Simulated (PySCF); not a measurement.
**How methods differ on the ionisation energy of Rn⁺**

Rn⁺ [Xe] 4f14 5d10 6s2 6p5 (2P) → Rn²⁺ [Xe] 4f14 5d10 6s2 6p4 (3P), as a difference of total energies. Calculation: PySCF 2.14, in def2-QZVPP with one added diffuse shell each of s, p, d, f type with the def2 core potential (60 electrons) (8s7p5d5f1g, 98 functions); a scalar-relativistic core potential. Correlated levels: valence: 5s2 5p6 5d10 frozen. The calculations carry no spin-orbit coupling.

```tsv
method	ionisation energy (eV)
UHF	18.832
MP2 (valence)	19.635
SCS-MP2 (valence)	19.658
CCSD (valence)	19.687
CCSD(T) (valence)	19.725
```

How much does correlation contribute at CCSD(T) (valence)?

19.725 − (18.832) = 0.893 eV, measured against UHF.

Spin-orbit coupling is strong in these open shells (close to jj coupling). The scalar numbers leave it out and a first-order estimate fails, so it can dominate the gap to the real levels.

Errors of the correlated levels include the incompleteness of this basis and the frozen core.

For comparison: 18.99 ± 0.06 eV (theoretical estimate listed by NIST; NIST Atomic Spectra Database, ionization energies).
